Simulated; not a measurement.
The numbers below are computed, except where a source is named.
All-electron atom: Am19+ in [Xe] 4f14 5d8. Code: a radial shooting solver on a logarithmic mesh with Libxc functionals. Model: scalar-relativistic Kohn-Sham, PBEsol, spin-polarised, spherical densities, finite nucleus; open shells are filled with parallel spins first (spin-orbit coupling, left out, can overturn this in heavy ions); Fermi nuclear charge, rms radius 5.9048 fm. Some entries of the table are withheld. Estimate them.

orbital  occ.  eigenvalue (eV)  <r^2> (bohr^2)
1s up       1        -125762.7       0.0002391
1s down     1        -125762.6       0.0002391
2s up       1        -24135.17        0.003555
2s down     1        -24134.64        0.003555
2p up       3        -19908.78        0.003232
2p down     3        -19908.31        0.003232
3s up       1        -6453.855         0.02276
3s down     1        -6453.594         0.02276
3p up       3        -5288.925         0.02470
3p down     3        -5288.646         0.02470
3d up       5        -4324.339         0.02062
3d down     5        -4323.920         0.02062
4s up       1        -1963.730          0.1040
4s down     1        -1963.232          0.1040
4p up       3        -1582.465          0.1221
4p down     3        -1581.991          0.1221
4d up       5        -1215.364          0.1323
4d down     5        -1214.807          0.1322
4f up       7        -833.3953          0.1276
4f down     7        -832.8062          0.1274
5s up       1              (1)          0.4193
5s down     1              (2)          0.4186
5p up       3              (3)          0.5168
5p down     3              (4)          0.5163
5d up       5        -475.1274             (5)
5d down     3        -472.5475             (6)

Answer. 
(1) 5s up eigenvalue (eV): -730.7973
(2) 5s down eigenvalue (eV): -728.5919
(3) 5p up eigenvalue (eV): -605.5141
(4) 5p down eigenvalue (eV): -603.0209
(5) 5d up <r^2> (bohr^2): 0.6443
(6) 5d down <r^2> (bohr^2): 0.6448

Run time: the run behind this took 0.26 s on one thread (processor not recorded).
